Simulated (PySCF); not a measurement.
PySCF input for ammonia borane (BH6N), SMILES [BH3-][NH3+], M06-2X/def2-TZVPD. Geometry: PBE-D3(BJ)/def2-TZVP.

```python
import numpy as np
from pyscf import gto, scf, dft, lo
from pyscf.data import radii
from pyscf.prop.polarizability import rks as pol

mol = gto.M(
    atom='''
    B     0.00000000    0.00000000   -0.92458526
    N    -0.00000000   -0.00000000    0.72429715
    H     0.00000000   -1.17523981   -1.24307574
    H     1.01778752    0.58761990   -1.24307574
    H    -1.01778753    0.58761990   -1.24307575
    H    -0.82696379   -0.47744777    1.09402450
    H     0.00000000    0.95489555    1.09402450
    H     0.82696380   -0.47744777    1.09402450
    ''',
    basis='def2-TZVPD',
    charge=0,
    spin=0,
    symmetry=True,
    max_memory=1600,
    verbose=4,
)
mf = dft.RKS(mol, xc='m06-2x').density_fit(auxbasis='def2-universal-jkfit')
mf.grids.level = 4
mf.conv_tol = 1e-10
mf.max_cycle = 100
mf.kernel()
mf.analyze()

dm = mf.make_rdm1()
dma, dmb = (dm[0], dm[1]) if dm.ndim == 3 else (dm / 2, dm / 2)
S, Zs, sl = mol.intor('int1e_ovlp'), mol.atom_charges(), mol.aoslice_by_atom()[:, 2:]
def atom_sum(d, blocks=sl):
    return np.array([d[p0:p1].sum() for p0, p1 in blocks])
pop = {'Mulliken': (atom_sum(np.diag(dma @ S)), atom_sum(np.diag(dmb @ S)))}
for name, c in (('lowdin', lo.orth_ao(mol, 'lowdin', pre_orth_ao=None)), ('meta_lowdin', lo.orth_ao(mol, 'meta_lowdin'))):
    c = S @ c
    pop[name] = (atom_sum(np.diag(c.T @ dma @ c)), atom_sum(np.diag(c.T @ dmb @ c)))
orbo = mf.mo_coeff[:, mf.mo_occ > 0]
c = S @ lo.vec_lowdin(lo.iao.iao(mol, orbo), S)
ref = lo.iao.reference_mol(mol).aoslice_by_atom()[:, 2:]
pop['IAO'] = (atom_sum(np.diag(c.T @ dma @ c), ref), atom_sum(np.diag(c.T @ dmb @ c), ref))
for name, (a, b) in pop.items():
    print(name, 'charges', (Zs - a - b).round(4), 'spin', (a - b).round(4))
PS, RS = (dma + dmb) @ S, (dma - dmb) @ S
mayer = np.array([[(PS[a:b, c:d] * PS[c:d, a:b].T + RS[a:b, c:d] * RS[c:d, a:b].T).sum() for c, d in sl] for a, b in sl])
c = S @ lo.orth_ao(mol, 'lowdin', pre_orth_ao=None)
wa, wb = c.T @ dma @ c, c.T @ dmb @ c
wiberg = np.array([[2 * (wa[a:b, e:f]**2 + wb[a:b, e:f]**2).sum() for e, f in sl] for a, b in sl])
for i in range(mol.natm):
    for j in range(i):
        if max(mayer[i, j], wiberg[i, j]) > 0.1:
            print(f'bond order {mol.atom_symbol(j)}{j + 1}-{mol.atom_symbol(i)}{i + 1}: Mayer {mayer[i, j]:.3f}, Wiberg (Lowdin) {wiberg[i, j]:.3f}')
# multipoles about the centre of nuclear charge
Zn = np.array([gto.charge(mol.atom_pure_symbol(i)) for i in range(mol.natm)])
O = Zn @ mol.atom_coords() / Zn.sum()
R = mol.atom_coords() - O
with mol.with_common_orig(O):
    r, rr = mol.intor('int1e_r'), mol.intor('int1e_rr').reshape(3, 3, mol.nao, mol.nao)
dip = (Zs @ R - np.einsum('xij,ij->x', r, dma + dmb)) * 2.541746473
q2 = np.einsum('a,ax,ay->xy', Zs, R, R) - np.einsum('xyij,ij->xy', rr, dma + dmb)
quad = (1.5 * q2 - 0.5 * np.trace(q2) * np.eye(3)) * 1.3450342
print('dipole / D', dip.round(4), 'traceless quadrupole (Buckingham) / D A', quad.round(4))
# charges fitted to the electrostatic potential on shells of 1.4 to 2.0 van der Waals radii
rv = radii.VDW[Zn]
leb = dft.LebedevGrid.MakeAngularGrid(50)[:, :3]
pts = np.vstack([p for s in (1.4, 1.6, 1.8, 2.0) for i in range(mol.natm) for p in [mol.atom_coord(i) + s * rv[i] * leb]
                 for p in [p[(np.linalg.norm(p[:, None] - mol.atom_coords(), axis=2) >= s * rv - 1e-6).all(1)]]])
A = 1 / np.linalg.norm(pts[:, None] - mol.atom_coords(), axis=2)
V = A @ Zs - np.hstack([np.einsum('gij,ij->g', mol.intor('int1e_grids', grids=p), dma + dmb) for p in np.array_split(pts, 40)])
n = mol.natm
esp = np.linalg.solve(np.block([[A.T @ A, np.ones((n, 1))], [np.ones((1, n)), np.zeros((1, 1))]]), np.r_[A.T @ V, mol.charge])[:n]
print('ESP charges', esp.round(4))
p = pol.Polarizability(mf)
p.max_cycle_cphf = 60
try:
    alpha = p.polarizability()
except RuntimeError as err:
    print('polarisability failed:', err)
```

It prints:

```
PySCF version 2.14.0

[INPUT] verbose = 4
[INPUT] num. atoms = 8
[INPUT] num. electrons = 18
[INPUT] charge = 0
[INPUT] spin (= nelec alpha-beta = 2S) = 0
[INPUT] symmetry True subgroup None
[INPUT] Mole.unit = angstrom
[INPUT] Symbol           X                Y                Z      unit          X                Y                Z       unit  Magmom
[INPUT]  1 B      0.000000000000   0.000000000000  -0.924585260000 AA    0.000000000000   0.000000000000  -1.747212920210 Bohr   0.0
[INPUT]  2 N      0.000000000000   0.000000000000   0.724297150000 AA    0.000000000000   0.000000000000   1.368723246303 Bohr   0.0
[INPUT]  3 H      0.000000000000  -1.175239810000  -1.243075740000 AA    0.000000000000  -2.220881371586  -2.349072700691 Bohr   0.0
[INPUT]  4 H      1.017787520000   0.587619900000  -1.243075740000 AA    1.923339665800   1.110440676344  -2.349072700691 Bohr   0.0
[INPUT]  5 H     -1.017787530000   0.587619900000  -1.243075750000 AA   -1.923339684698   1.110440676344  -2.349072719588 Bohr   0.0
[INPUT]  6 H     -0.826963790000  -0.477447770000   1.094024500000 AA   -1.562735078032  -0.902245524084   2.067406678564 Bohr   0.0
[INPUT]  7 H      0.000000000000   0.954895550000   1.094024500000 AA    0.000000000000   1.804491067066   2.067406678564 Bohr   0.0
[INPUT]  8 H      0.826963800000  -0.477447770000   1.094024500000 AA    1.562735096930  -0.902245524084   2.067406678564 Bohr   0.0

nuclear repulsion = 40.4824407605428
point group symmetry = C3v, use subgroup Cs
symmetry origin: [-1.23358114e-17 -1.23358114e-17  2.09969558e-09]
symmetry axis x: [-2.78642310e-09  1.00000000e+00 -1.37393129e-09]
symmetry axis y: [2.63471617e-09 1.37393130e-09 1.00000000e+00]
symmetry axis z: [ 1.00000000e+00  2.78642310e-09 -2.63471618e-09]
num. orbitals of irrep A' = 82
num. orbitals of irrep A" = 46
number of shells = 56
number of NR pGTOs = 170
number of NR cGTOs = 128
basis = def2-TZVPD
ecp = {}


[settings echo left out]
init E= -83.1222481215169
[...]
MO #37 (A' #25), energy= 0.355481760387905 occ= 0
MO #38 (A" #13), energy= 0.368141043436648 occ= 0
MO #39 (A" #14), energy= 0.409095596387513 occ= 0
MO #40 (A' #26), energy= 0.40909645048062 occ= 0
MO #41 (A' #27), energy= 0.427890309963479 occ= 0
MO #42 (A' #28), energy= 0.438109648960369 occ= 0
MO #43 (A' #29), energy= 0.449136445543762 occ= 0
MO #44 (A" #15), energy= 0.449136850319861 occ= 0
MO #45 (A' #30), energy= 0.453042533776731 occ= 0
MO #46 (A" #16), energy= 0.453043768278631 occ= 0
MO #47 (A' #31), energy= 0.47754181342215 occ= 0
MO #48 (A" #17), energy= 0.498902243532001 occ= 0
MO #49 (A' #32), energy= 0.49890266853604 occ= 0
MO #50 (A' #33), energy= 0.566274895713979 occ= 0
MO #51 (A' #34), energy= 0.591007444567119 occ= 0
MO #52 (A" #18), energy= 0.65906066440264 occ= 0
MO #53 (A' #35), energy= 0.659061638144486 occ= 0
MO #54 (A' #36), energy= 0.694786898168356 occ= 0
MO #55 (A' #37), energy= 0.721819720533812 occ= 0
MO #56 (A" #19), energy= 0.723723856986608 occ= 0
MO #57 (A' #38), energy= 0.723732411768764 occ= 0
MO #58 (A" #20), energy= 0.814482667424674 occ= 0
MO #59 (A' #39), energy= 0.814483673950658 occ= 0
MO #60 (A' #40), energy= 0.852043995842013 occ= 0
MO #61 (A' #41), energy= 0.881810917612622 occ= 0
MO #62 (A" #21), energy= 0.881814575816184 occ= 0
MO #63 (A' #42), energy= 0.9028657551269 occ= 0
MO #64 (A' #43), energy= 0.976632384870879 occ= 0
MO #65 (A" #22), energy= 0.976635265999318 occ= 0
MO #66 (A' #44), energy= 1.17823435934088 occ= 0
MO #67 (A' #45), energy= 1.29397292568126 occ= 0
MO #68 (A" #23), energy= 1.29397546123336 occ= 0
MO #69 (A' #46), energy= 1.32403267651345 occ= 0
MO #70 (A" #24), energy= 1.32403394147307 occ= 0
MO #71 (A' #47), energy= 1.44047971417782 occ= 0
MO #72 (A' #48), energy= 1.45152015320915 occ= 0
MO #73 (A" #25), energy= 1.45152055208851 occ= 0
MO #74 (A' #49), energy= 1.53912172941776 occ= 0
MO #75 (A" #26), energy= 1.55633891268927 occ= 0
MO #76 (A" #27), energy= 1.6486046921109 occ= 0
MO #77 (A" #28), energy= 1.79163101062986 occ= 0
MO #78 (A' #50), energy= 1.79163304639799 occ= 0
MO #79 (A" #29), energy= 1.87583406748178 occ= 0
MO #80 (A' #51), energy= 1.87584312988538 occ= 0
MO #81 (A' #52), energy= 1.89854138288875 occ= 0
MO #82 (A' #53), energy= 1.95238281278563 occ= 0
MO #83 (A" #30), energy= 1.95238781312705 occ= 0
MO #84 (A' #54), energy= 2.00350087244754 occ= 0
MO #85 (A" #31), energy= 2.08109209039177 occ= 0
MO #86 (A' #55), energy= 2.08109504413719 occ= 0
MO #87 (A" #32), energy= 2.11845180084691 occ= 0
MO #88 (A' #56), energy= 2.11845320504642 occ= 0
MO #89 (A' #57), energy= 2.14547500468334 occ= 0
MO #90 (A' #58), energy= 2.17651772369732 occ= 0
MO #91 (A' #59), energy= 2.30667635362631 occ= 0
MO #92 (A" #33), energy= 2.32314846315805 occ= 0
MO #93 (A' #60), energy= 2.32314960987704 occ= 0
MO #94 (A' #61), energy= 2.3836536684563 occ= 0
MO #95 (A" #34), energy= 2.38365711467714 occ= 0
MO #96 (A' #62), energy= 2.58068058807328 occ= 0
MO #97 (A" #35), energy= 2.58068239231962 occ= 0
MO #98 (A' #63), energy= 2.61801804704296 occ= 0
MO #99 (A" #36), energy= 2.70141807885831 occ= 0
MO #100 (A' #64), energy= 2.7175332735518 occ= 0
MO #101 (A" #37), energy= 2.7175378385266 occ= 0
MO #102 (A' #65), energy= 2.72722525737611 occ= 0
MO #103 (A" #38), energy= 2.83023225735512 occ= 0
MO #104 (A' #66), energy= 2.83026049281979 occ= 0
MO #105 (A' #67), energy= 2.92082457149031 occ= 0
MO #106 (A' #68), energy= 3.05994786477244 occ= 0
MO #107 (A' #69), energy= 3.19665020195372 occ= 0
MO #108 (A" #39), energy= 3.1966700756542 occ= 0
MO #109 (A' #70), energy= 3.2422174412908 occ= 0
MO #110 (A" #40), energy= 3.24224104601117 occ= 0
MO #111 (A' #71), energy= 3.42660975317566 occ= 0
MO #112 (A" #41), energy= 3.47201059079129 occ= 0
MO #113 (A' #72), energy= 3.47201146222551 occ= 0
MO #114 (A' #73), energy= 3.56261990779373 occ= 0
MO #115 (A" #42), energy= 4.36071852019597 occ= 0
MO #116 (A' #74), energy= 4.36163235750799 occ= 0
MO #117 (A" #43), energy= 4.48955635970759 occ= 0
MO #118 (A' #75), energy= 4.48956152413819 occ= 0
MO #119 (A" #44), energy= 4.77984677525291 occ= 0
MO #120 (A' #76), energy= 4.7798490950308 occ= 0
MO #121 (A" #45), energy= 4.95604530655177 occ= 0
MO #122 (A' #77), energy= 4.95606401188255 occ= 0
MO #123 (A' #78), energy= 5.06191092938486 occ= 0
MO #124 (A" #46), energy= 5.37244443840199 occ= 0
MO #125 (A' #79), energy= 5.37260245901263 occ= 0
MO #126 (A' #80), energy= 5.72915267444393 occ= 0
MO #127 (A' #81), energy= 14.9804394839971 occ= 0
MO #128 (A' #82), energy= 32.1112081617917 occ= 0
 ** Mulliken pop on meta-lowdin orthogonal AOs  **
 ** Mulliken pop  **
pop of  0 B 1s            1.99979
pop of  0 B 2s            0.86863
pop of  0 B 3s            0.00170
pop of  0 B 4s            0.00011
pop of  0 B 5s            0.00011
pop of  0 B 6s            0.00019
pop of  0 B 2px           0.99559
pop of  0 B 2py           0.99559
pop of  0 B 2pz           0.51360
pop of  0 B 3px           0.00181
pop of  0 B 3py           0.00181
pop of  0 B 3pz           0.00340
pop of  0 B 4px           0.00033
pop of  0 B 4py           0.00033
pop of  0 B 4pz           0.00029
pop of  0 B 3dxy          0.00175
pop of  0 B 3dyz          0.00008
pop of  0 B 3dz^2         0.00287
pop of  0 B 3dxz          0.00008
pop of  0 B 3dx2-y2       0.00175
pop of  0 B 4dxy          0.00009
pop of  0 B 4dyz          0.00047
pop of  0 B 4dz^2         0.00008
pop of  0 B 4dxz          0.00047
pop of  0 B 4dx2-y2       0.00009
pop of  0 B 5dxy          0.00003
pop of  0 B 5dyz          0.00022
pop of  0 B 5dz^2         0.00020
pop of  0 B 5dxz          0.00022
pop of  0 B 5dx2-y2       0.00003
pop of  0 B 4f-3          0.00042
pop of  0 B 4f-2          0.00002
pop of  0 B 4f-1          0.00005
pop of  0 B 4f+0          0.00027
pop of  0 B 4f+1          0.00005
pop of  0 B 4f+2          0.00002
pop of  0 B 4f+3          0.00000
pop of  1 N 1s            1.99997
pop of  1 N 2s            1.28161
pop of  1 N 3s            0.00097
pop of  1 N 4s            0.00159
pop of  1 N 5s            0.00010
pop of  1 N 6s            0.00008
pop of  1 N 2px           1.27070
pop of  1 N 2py           1.27070
pop of  1 N 2pz           1.46179
pop of  1 N 3px           0.00092
pop of  1 N 3py           0.00092
pop of  1 N 3pz           0.00089
pop of  1 N 4px           0.00052
pop of  1 N 4py           0.00052
pop of  1 N 4pz           0.00043
pop of  1 N 3dxy          0.00068
pop of  1 N 3dyz          0.00185
pop of  1 N 3dz^2         0.00035
pop of  1 N 3dxz          0.00185
pop of  1 N 3dx2-y2       0.00068
pop of  1 N 4dxy          0.00021
pop of  1 N 4dyz          0.00004
pop of  1 N 4dz^2         0.00033
pop of  1 N 4dxz          0.00004
pop of  1 N 4dx2-y2       0.00021
pop of  1 N 5dxy          0.00044
pop of  1 N 5dyz          0.00014
pop of  1 N 5dz^2         0.00031
pop of  1 N 5dxz          0.00014
pop of  1 N 5dx2-y2       0.00044
pop of  1 N 4f-3          0.00079
pop of  1 N 4f-2          0.00007
pop of  1 N 4f-1          0.00001
pop of  1 N 4f+0          0.00068
pop of  1 N 4f+1          0.00001
pop of  1 N 4f+2          0.00007
pop of  1 N 4f+3          0.00000
pop of  2 H 1s            1.02685
pop of  2 H 2s            0.00122
pop of  2 H 3s            0.00050
pop of  2 H 2px           0.00020
pop of  2 H 2py           0.00041
pop of  2 H 2pz           0.00059
pop of  2 H 3px           0.00039
pop of  2 H 3py           0.00035
pop of  2 H 3pz           0.00046
pop of  3 H 1s            1.02685
pop of  3 H 2s            0.00122
pop of  3 H 3s            0.00050
pop of  3 H 2px           0.00036
pop of  3 H 2py           0.00025
pop of  3 H 2pz           0.00059
pop of  3 H 3px           0.00036
pop of  3 H 3py           0.00038
pop of  3 H 3pz           0.00046
pop of  4 H 1s            1.02685
pop of  4 H 2s            0.00122
pop of  4 H 3s            0.00050
pop of  4 H 2px           0.00036
pop of  4 H 2py           0.00025
pop of  4 H 2pz           0.00059
pop of  4 H 3px           0.00036
pop of  4 H 3py           0.00038
pop of  4 H 3pz           0.00046
pop of  5 H 1s            0.72701
pop of  5 H 2s            0.00408
pop of  5 H 3s            0.00379
pop of  5 H 2px           0.00100
pop of  5 H 2py           0.00035
pop of  5 H 2pz           0.00053
pop of  5 H 3px           0.00036
pop of  5 H 3py           0.00052
pop of  5 H 3pz           0.00021
pop of  6 H 1s            0.72701
pop of  6 H 2s            0.00408
pop of  6 H 3s            0.00379
pop of  6 H 2px           0.00003
pop of  6 H 2py           0.00132
pop of  6 H 2pz           0.00053
pop of  6 H 3px           0.00060
pop of  6 H 3py           0.00028
pop of  6 H 3pz           0.00021
pop of  7 H 1s            0.72701
pop of  7 H 2s            0.00408
pop of  7 H 3s            0.00379
pop of  7 H 2px           0.00100
pop of  7 H 2py           0.00035
pop of  7 H 2pz           0.00053
pop of  7 H 3px           0.00036
pop of  7 H 3py           0.00052
pop of  7 H 3pz           0.00021
 [note: PySCF takes these on meta-Lowdin orbitals]
 ** Mulliken atomic charges  **
charge of    0B =     -0.39255
charge of    1N =     -0.30106
charge of    2H =     -0.03096
charge of    3H =     -0.03096
charge of    4H =     -0.03096
charge of    5H =      0.26216
charge of    6H =      0.26216
charge of    7H =      0.26216
Dipole moment(X, Y, Z, Debye):  0.00000,  0.00004,  5.27920
Mulliken charges [-0.288  -0.6383 -0.0483 -0.0483 -0.0483  0.3571  0.3571  0.3571] spin [0. 0. 0. 0. 0. 0. 0. 0.]
lowdin charges [-0.3858  0.0452 -0.005  -0.005  -0.005   0.1185  0.1185  0.1185] spin [0. 0. 0. 0. 0. 0. 0. 0.]
meta_lowdin charges [-0.3925 -0.3011 -0.031  -0.031  -0.031   0.2622  0.2622  0.2622] spin [0. 0. 0. 0. 0. 0. 0. 0.]
IAO charges [-0.3637 -0.4306 -0.0311 -0.0311 -0.0311  0.2958  0.2958  0.2958] spin [0. 0. 0. 0. 0. 0. 0. 0.]
bond order B1-N2: Mayer 0.767, Wiberg (Lowdin) 1.232
bond order B1-H3: Mayer 0.986, Wiberg (Lowdin) 0.858
bond order N2-H3: Mayer 0.011, Wiberg (Lowdin) 0.164
bond order B1-H4: Mayer 0.986, Wiberg (Lowdin) 0.858
bond order N2-H4: Mayer 0.011, Wiberg (Lowdin) 0.164
bond order H3-H4: Mayer -0.001, Wiberg (Lowdin) 0.129
bond order B1-H5: Mayer 0.986, Wiberg (Lowdin) 0.858
bond order N2-H5: Mayer 0.011, Wiberg (Lowdin) 0.164
bond order H3-H5: Mayer -0.001, Wiberg (Lowdin) 0.129
bond order H4-H5: Mayer -0.001, Wiberg (Lowdin) 0.129
bond order B1-H6: Mayer 0.009, Wiberg (Lowdin) 0.131
bond order N2-H6: Mayer 0.871, Wiberg (Lowdin) 0.947
bond order B1-H7: Mayer 0.009, Wiberg (Lowdin) 0.131
bond order N2-H7: Mayer 0.871, Wiberg (Lowdin) 0.947
bond order B1-H8: Mayer 0.009, Wiberg (Lowdin) 0.131
bond order N2-H8: Mayer 0.871, Wiberg (Lowdin) 0.947
dipole / D [0.     0.     5.2792] traceless quadrupole (Buckingham) / D A [[ 0.1421 -0.      0.    ]
 [-0.      0.1421 -0.    ]
 [ 0.     -0.     -0.2843]]
ESP charges [ 0.2935 -0.623  -0.2066 -0.208  -0.208   0.3168  0.3185  0.3168]
Isotropic polarizability 31.7354823402
Polarizability anisotropy 1.7826024745
```

The run converged.

Cost: very roughly 80 core-seconds.
